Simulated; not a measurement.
Es, configuration [Rn] 5f11 7s1 7p1 (not the ground configuration). Calculated with a radial shooting solver on a logarithmic mesh with Libxc functionals: scalar-relativistic Kohn-Sham, SCAN, spin-polarised, spherical densities, finite nucleus; open shells are filled with parallel spins first (spin-orbit coupling, left out, can overturn this in heavy ions); meta-GGA in the generalised Kohn-Sham scheme; Fermi nuclear charge, rms radius 5.85 fm (estimated from 0.836 A^(1/3) + 0.57 fm).

Radial electron density D(r) = 4 pi r^2 rho(r):

```
   r/bohr * D(r) (the largest magnitude, 199, reaches the edge; | marks zero)
 0.002685 |                        *
 0.003176 |                            *
 0.003757 |                                *
 0.004444 |                                   *
 0.005257 |                                     *
 0.006219 |                                       *
 0.007298 |                                        *
 0.008633 |                                       *
  0.01021 |                                      *
  0.01208 |                                    *
  0.01429 |                                  *
   0.0169 |                                   *
     0.02 |                                     *
  0.02347 |                                          *
  0.02776 |                                                *
  0.03284 |                                                    *
  0.03884 |                                                      *
  0.04595 |                                                   *
  0.05436 |                                              *
  0.06379 |                                           *
  0.07546 |                                            *
  0.08926 |                                                 *
   0.1056 |                                                     *
   0.1249 |                                                  *
   0.1478 |                                         *
   0.1734 |                                  *
   0.2051 |                                  *
   0.2426 |                                      *
    0.287 |                                      *
   0.3395 |                             *
   0.4016 |                   *
   0.4713 |              *
   0.5575 |             *
   0.6595 |            *
   0.7802 |          *
   0.9229 |       *
    1.092 |     *
    1.291 |   *
    1.516 |  *
    1.793 | *
    2.121 |*
    2.509 |*
    2.968 *
    3.511 *
     4.12 *
    4.873 *
    5.765 *
    6.819 *
    8.067 *
    9.543 *
     11.2 *
    13.25 *
    15.67 *
```

D(r) has 4 maxima, at r = 0.00736, 0.0379, 0.107, 0.261 bohr, and minima at 0.0154, 0.0669, 0.186 bohr, inside which lie 1.82, 10.71, 30.16 electrons.

The calculation behind this needed 0.62 s of wall time on one thread (processor not recorded).
